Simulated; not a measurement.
Reactions of C$_{2}$H$_{6}$AlFS (`C[S][AlH][CH2]F`).

Gas-phase electronic energies from the program, PBE0-D4/def2-TZVP geometries. CCSD(T)/CBS is the MP2 limit (def2-TZVPP, def2-QZVPP) plus CCSD(T) − MP2 in def2-TZVPP, frozen cores. This one scheme is used for every species. Triplets are unrestricted, without spin–orbit coupling. Elements past krypton have def2 core potentials. For Br, Ge, In, Sn outer-core shells are correlated without core-valence functions, which leaves a few kJ/mol of doubt a bond. Scalar relativity is left out up to krypton. Each species was taken in one conformer, which may not be the lowest.

```tsv
reaction	HF/CBS(def2) (kJ/mol)
`C[S][AlH][CH2]F` + `CS[Si]O[SiH3]` → `F[CH2][AlH][O][SiH3]` + `CS[Si]SC`	20
`C[S][AlH][CH2]F` + `C=CC` → `C[S][AlH2]` + `C=CCCF`	-5
`C[S][AlH][CH2]F` + `[CH3][SnH2][CH3]` → `[CH3][AlH][CH2]F` + `C[S][SnH2][CH3]`	35
`C[S][AlH][CH2]F` + `[OH][InH2]` → `C[S][AlH][O][InH2]` + `CF`	-198
`C[S][AlH][CH2]F` + `O[SiH3]` → `F[CH2][AlH][O][SiH3]` + CH₃SH	-71
`C[S][AlH][CH2]F` + `[CH3][Ge]([OH])([F])[F]` → `[OH][AlH][CH2]F` + `C[S][Ge]([CH3])([F])[F]`	-21
`C[S][AlH][CH2]F` + HBr → `F[CH2][AlH][Br]` + CH₃SH	-70
`C[S][AlH][CH2]F` → `C[S][AlH][F]` + `[CH2]` (triplet)	25
`C[S][AlH][CH2]F` + H₂ → `C[S][AlH2]` + `CF`	-72
`C[S][AlH][CH2]F` + `C[O][SnH]([F])[Cl]` → `F[CH2][AlH][F]` + `C[O][SnH]([Cl])[S]C`	-73
```

Give the CCSD(T)/CBS values in the same order. (Estimate.)

The program gave: 7, 4, 39, -178, -50, -27, -53, 170, -42, -81 kJ/mol.

Largest T1 diagnostic: 0.017, for `[OH][InH2]`.

Wall-clock times of runs on species here (2 to 13 atoms): PBE0-D4/def2-TZVPP single point (26 runs), 0.05 to 3.6 s each on 2 to 4 threads, plus one NVIDIA H100 GPU for 2 of the runs; PBE0-D4/def2-TZVP vibrational analysis (22 runs), 0.15 s to 3 min each on 2 to 4 threads, plus one NVIDIA H100 GPU for one of the runs. They ran on various AMD EPYC, Arm Neoverse and Intel Xeon processors (where recorded). Some hosts and some GPUs were shared, so the times are rough. The program was a development build.
